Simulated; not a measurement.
Results of a calculation; reference values are marked as such.
Th XIX, 72 electrons, occupied as [Xe] 4f14 5d4.

Code: a radial shooting solver on a logarithmic mesh with Libxc functionals. Model: Dirac Kohn-Sham, LB94 model potential, spin-unpolarised, spherical densities, finite nucleus; open shells fill j = l - 1/2 first; Fermi nuclear charge, rms radius 5.7848 fm.

Energy parts (hartree):
| part | energy |
|---|---|
| kinetic | 32042.1289 |
| electron-nucleus | -66938.5521 |
| Hartree | 8928.3826 |
(The LB94 potential has no energy functional, so no total or exchange-correlation energy is given.)

Orbitals (lengths in bohr, moments of r in powers of bohr):
| orbital | occ. | eigenvalue (hartree) | <r> | <r^4> |
|---|---|---|---|---|
| 1s1/2 | 2 | -4056.309 | 0.01409 | 2.193e-07 |
| 2s1/2 | 2 | -763.4378 | 0.05837 | 0.00003002 |
| 2p1/2 | 2 | -737.3921 | 0.04734 | 0.00001721 |
| 2p3/2 | 4 | -610.3068 | 0.05730 | 0.00003145 |
| 3s1/2 | 2 | -201.7189 | 0.1518 | 0.001067 |
| 3p1/2 | 2 | -189.6071 | 0.1427 | 0.0009061 |
| 3p3/2 | 4 | -160.5030 | 0.1606 | 0.001404 |
| 3d3/2 | 4 | -140.7549 | 0.1386 | 0.0008937 |
| 3d5/2 | 6 | -134.7685 | 0.1439 | 0.001015 |
| 4s1/2 | 2 | -60.64152 | 0.3311 | 0.02197 |
| 4p1/2 | 2 | -55.18400 | 0.3294 | 0.02239 |
| 4p3/2 | 4 | -47.68840 | 0.3652 | 0.03332 |
| 4d3/2 | 4 | -38.81555 | 0.3624 | 0.03516 |
| 4d5/2 | 6 | -37.41885 | 0.3731 | 0.03925 |
| 4f5/2 | 6 | -25.78870 | 0.3625 | 0.04186 |
| 4f7/2 | 8 | -25.42576 | 0.3677 | 0.04410 |
| 5s1/2 | 2 | -23.13912 | 0.6756 | 0.3582 |
| 5p1/2 | 2 | -20.97427 | 0.6981 | 0.4157 |
| 5p3/2 | 4 | -19.02526 | 0.7641 | 0.5890 |
| 5d3/2 | 4 | -15.69612 | 0.8243 | 0.8236 |
| 5d5/2 | 0 | -15.36764 | 0.8432 | 0.8976 |

The highest occupied level is 5d3/2 at -427.11 eV. The density falls to 0.001 e/bohr^3 at r = 1.85 bohr.

Cost: the run behind this took 0.15 s on one thread (processor not recorded).
